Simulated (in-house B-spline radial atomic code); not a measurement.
Ionising the protactinium ion Pa³⁺ with different functionals

Computed with an all-electron radial atomic-structure program (B-spline basis): scalar-relativistic (spin-free X2C) Hamiltonian, Fermi nucleus of rms radius 5.69952 fm, spin-polarised at highest spin, spherical fractional occupations for the functionals, the average over the highest-spin determinants for Hartree-Fock. The ionisation energy is the difference of two self-consistent energies, [Rn] 5f2 → [Rn] 5f1, without Breit or QED terms; ε is the level of the shell that loses the electron (its least bound occupied spin orbital). There is no spin-orbit coupling in this Hamiltonian.

Hybrids are left out here: with spherical fractional occupations of an open shell their exact exchange keeps a self-interaction that integer-occupation calculations don't have.

| method | rung | ΔSCF (eV) | -ε(5f) (eV) |
| --- | --- | --- | --- |
| Hartree-Fock | Hartree-Fock | 28.57 | 30.04 |
| LDA VWN5 | LDA | ? | ? |
| LDA PW92 | LDA | 31.51 | 24.87 |
| LDA exchange-only | LDA | 29.94 | 23.38 |
| PBE | GGA | 31.30 | 24.67 |
| PBEsol | GGA | 31.33 | 24.70 |
| BLYP | GGA | 31.06 | 24.44 |
| RPBE | GGA | 31.26 | 24.63 |
| PW91 | GGA | 31.36 | 24.73 |
| BP86 | GGA | 31.37 | 24.74 |
| AM05 | GGA | ? | ? |
| OLYP | GGA | 31.57 | 24.89 |
| TPSS | meta-GGA | 31.09 | 24.48 |
| SCAN | meta-GGA | 30.98 | 24.47 |
| r2SCAN | meta-GGA | 30.85 | 24.28 |
| revTPSS | meta-GGA | 31.11 | 24.49 |

Task: What does AM05 give?

Result: ΔSCF 31.34 eV, and -ε(5f) = 24.70 eV.

Task: What does LDA VWN5 give?

Result: ΔSCF 31.52 eV, and -ε(5f) = 24.88 eV.

Task: How do they compare with the NIST value?

Result: NIST lists 30.9 eV ± 0.4 (semi-empirical, ground level to ground level). Errors run from -2.33 to +0.67 eV; r2SCAN is closest (-0.05 eV), though others lie within the uncertainty of it, and part of that can be cancellation, since the calculations leave out spin-orbit coupling, Breit-QED terms, multiplet and fine-structure energies. Hartree-Fock also lacks correlation.

Time and hardware: 16 timed runs behind this took 0.6 to 1.1 s of wall time each (median 0.68 s), on one thread (processor not recorded).
